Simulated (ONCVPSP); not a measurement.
**PBE ONCV dataset for samarium (Sm), scalar-relativistic all-electron reference.**

- Element: Sm
- Generator: ONCVPSP 4.0.1
- Type: optimised norm-conserving Vanderbilt (ONCV)
- Functional: PBE
- Relativity: scalar-relativistic
- Frozen core: [Kr] 4d10
- Valence charge: 16
- Reference configuration: 4f6 5s2 5p6 6s2
- Partial waves: 5s+6s: rc 2.70 bohr, ncon 4, nbas 8, qcut 5.3 1/bohr, 2 projectors; 5p: rc 1.95 bohr, ncon 4, nbas 7, qcut 8.8 1/bohr, 2 projectors, debl 1.2 Ha; d scattering state at 0.02 Ha: rc 2.40 bohr, ncon 4, nbas 9, qcut 3.9 1/bohr, 2 projectors, debl 3.7 Ha; 4f: rc 0.90 bohr, ncon 3, nbas 8, qcut 18.8 1/bohr, local
- Local potential: the f channel
- Core correction: polynomial model core, fcfact 0.55

In the d channel the program set the typed energies aside and used 0.050, 3.750 Ha.

All-electron outer shells of the reference configuration (PBE, scalar-relativistic, ld1.x):

```
shell  level (eV)  outermost node (bohr)  outermost maximum (bohr)
   5s      -43.27                   0.69                      1.27
   5p      -23.23                   0.73                      1.43
   6s       -3.58                   1.70                      3.66
   4f       -2.47                      –                      0.61
```

Results:

- Cutoffs needed: 143 Ha and 167 Ha (the cutoffs (Ha) at which the residual kinetic energy of the hardest occupied pseudo-wave falls to 1 and 0.1 mHa per electron)
- Ghost test: ghosts flagged at negative energy: s at -742.4 eV, s at -14.5 eV, p at -533.9 eV, d at -58.9 eV; no localised positive-energy state flagged; a true bound ghost makes a file unfit for plane-wave use
- Configuration tests: tests left out (the all-electron energies of this program are off by 10 to 40 meV for near-neutral 4f atoms)
- rms error of d²Exc/dni dnj: 8.51 mHa without and 2.21 mHa with the model core

Generation and tests took about 6.4 s on one core of a shared server CPU.
